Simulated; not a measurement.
All-electron atom: Lr LVII in [Kr] 4d10 4f1.

All-electron calculation, scalar-relativistic Kohn-Sham, PBE, spin-unpolarised, spherical densities, point nucleus. Program: a radial shooting solver on a logarithmic mesh with Libxc functionals.

Energy parts (eV):
| part | energy |
|---|---|
| total | -959464.84 |
| kinetic | 1217277.52 |
| electron-nucleus | -2358205.03 |
| Hartree | 193954.01 |
| exchange-correlation | -12491.34 |

Orbitals (lengths in bohr, moments of r in powers of bohr; r(max) is where P^2 peaks):
orbital  occ.  eigenvalue (eV)  <1/r>    r(max)
1s          2        -157272.0  154.8  0.006451
2s          2        -33117.66  36.47   0.04001
2p          6        -26744.11  27.99   0.03566
3s          2        -10762.47  13.31    0.1142
3p          6        -9028.477  11.00    0.1201
3d         10        -7823.635  10.04   0.09873
4s          2        -4745.483  6.188    0.2462
4p          6        -4134.412  5.326    0.2658
4d         10        -3659.567  4.893    0.2631
4f          1        -3251.966  4.604    0.2156

The highest occupied level is 4f at -3252.0 eV. Summed over all electrons, <r^2> = 1.896 bohr^2, which gives a Langevin (diamagnetic) susceptibility term of -1.5 x 10^-6 cm^3/mol. For comparison, the ionisation energy in NIST's Atomic Spectra Database is 3250 eV (theoretical). In exact Kohn-Sham theory the highest level is minus the ionisation energy, but local and semilocal functionals leave it too shallow, through self-interaction and a potential that decays too fast; potentials with the right tail come closer.

Beside tabulated values, note that spin-unpolarised runs miss the spin-polarisation part of the exchange energy of open shells, and scalar-relativistic runs lack spin-orbit coupling.

The run behind this took 0.12 s of wall time on one thread (processor not recorded).
